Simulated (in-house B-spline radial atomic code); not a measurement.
Ionisation energies with and without relativity, with size and susceptibility from the Dirac run. Dirac energy differences include first-order Breit, QED and recoil terms. NIST's values go from ground level to ground level; the uncertainty of those that are theory runs from under 0.1 % in few-electron ions to several per cent in heavy many-electron ones. Computed with a radial B-spline atomic code at the basis-set limit: non-relativistic Hartree-Fock and Dirac-Hartree-Fock, averages of the configuration (point nuclei without relativity, finite nuclei with it).

```tsv
ion	configuration	configuration after	ionisation non-relativistic (eV)	ionisation Dirac Breit and QED (eV)	tabulated value (eV)	tabulated kind	radius at density 0.001 (bohr)	diamagnetic susceptibility (10⁻⁶ cm³/mol)
Au4+	[Xe] 4f14 5d7	[Xe] 4f14 5d6	62.67	61.05	60	tabulated theory	3.089	-26.602
Hg4+	[Xe] 4f14 5d8	[Xe] 4f14 5d7	65.16	63.47	61.2	measured	3.053	-26.703
Tl4+	[Xe] 4f14 5d9	[Xe] 4f14 5d8	67.66	65.90	62.6	measured	3.016	-26.747
Pb4+	[Xe] 4f14 5d10	[Xe] 4f14 5d9	70.17	68.34	68.8	semi-empirical	2.978	-26.743
Bi4+	[Xe] 4f14 5d10 6s1	[Xe] 4f14 5d10	48.42	54.18	54.856	measured	3.216	-28.376
Po4+	[Xe] 4f14 5d10 6s2	[Xe] 4f14 5d10 6s1	50.62	56.60	57	tabulated theory	3.312	-29.737
At4+	[Xe] 4f14 5d10 6s2 6p1	[Xe] 4f14 5d10 6s2	45.53	46.79	50.39	semi-empirical	3.507	-31.923
Rn4+	[Xe] 4f14 5d10 6s2 6p2	[Xe] 4f14 5d10 6s2 6p1	48.14	49.49	52.9	tabulated theory	3.576	-33.664
Fr4+	[Xe] 4f14 5d10 6s2 6p3	[Xe] 4f14 5d10 6s2 6p2	50.77	52.22	50	tabulated theory	3.59	-35.054
Ra4+	[Xe] 4f14 5d10 6s2 6p4	[Xe] 4f14 5d10 6s2 6p3	53.42	54.98	52.9	tabulated theory	3.576	-36.16
Ac4+	[Xe] 4f14 5d10 6s2 6p5	[Xe] 4f14 5d10 6s2 6p4	56.09	57.77	55	tabulated theory	3.548	-37.039
Th4+	[Xe] 4f14 5d10 6s2 6p6	[Xe] 4f14 5d10 6s2 6p5	58.79	60.60	58	tabulated theory	3.511	-37.73
Pa4+	[Rn] 5f1	[Xe] 4f14 5d10 6s2 6p6	50.34	42.76	44.3	tabulated theory	3.477	-37.735
U4+	[Rn] 5f2	[Rn] 5f1	52.49	44.62	46	tabulated theory	3.439	-37.618
Np4+	[Rn] 5f3	[Rn] 5f2	54.58	46.40	48	tabulated theory	3.401	-37.42
```

Cost: 60 timed runs behind this took 0.07 to 2.8 s of wall time each (median 0.67 s), on one thread (processor not recorded).
